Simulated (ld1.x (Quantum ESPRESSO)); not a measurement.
# Building the PAW potential for curium (Cm) (PBE, scalar-relativistic).

- Element: curium (Cm)
- Generator: ld1.x (Quantum ESPRESSO) 7.5
- Type: PAW
- Functional: PBE
- Relativity: scalar-relativistic
- Frozen core: [Xe] 4f14 5d10
- Valence charge: 18
- Reference configuration: 5f7 6s2 6p6 6d1 7s2 7p0
- Partial waves: 6s (bound): rcut 1.70, rcutus 2.00 bohr; 7s (bound): rcut 1.70, rcutus 2.00 bohr; 6p (bound): rcut 2.90, rcutus 3.40 bohr; 7p (bound, empty): rcut 2.90, rcutus 3.40 bohr; 6d (bound): rcut 2.90, rcutus 3.65 bohr; 6d channel at 4.4 Ry: rcut 2.90, rcutus 3.65 bohr; 5f (bound): rcut 1.30, rcutus 1.65 bohr; 5f channel at 1.65 Ry: rcut 1.30, rcutus 1.65 bohr
- Local potential: all-electron potential smoothed inside 1.70 bohr (lloc = -1)
- Core correction: a·sin(br)/r model core inside 0.95 bohr
- Augmentation charge: BESSEL, radius 1.45 bohr

All-electron outer shells of the reference configuration (PBE, scalar-relativistic, ld1.x):

```
shell  level (eV)  outermost node (bohr)  outermost maximum (bohr)
   5p     -247.49                   0.38                      0.65
   5d     -121.04                   0.40                      0.73
   6s      -56.05                   0.72                      1.23
   6p      -25.95                   0.82                      1.49
   5f       -6.80                   0.40                      0.91
   7s       -4.53                   1.60                      3.23
   6d       -2.01                   0.98                      2.25
   7p       -1.11                   2.06                      4.82
```

Q: Does the generator finish with these settings?

A: No. ld1.x (Quantum ESPRESSO) 7.5 stopped with "compute_chi: n is too large": near the origin the numerical χ = (ε − T − V_loc)φ did not join its small-r series within 0.05 bohr.

Cost: the run behind this lasted 0.17 s of wall time on one thread (processor not recorded).
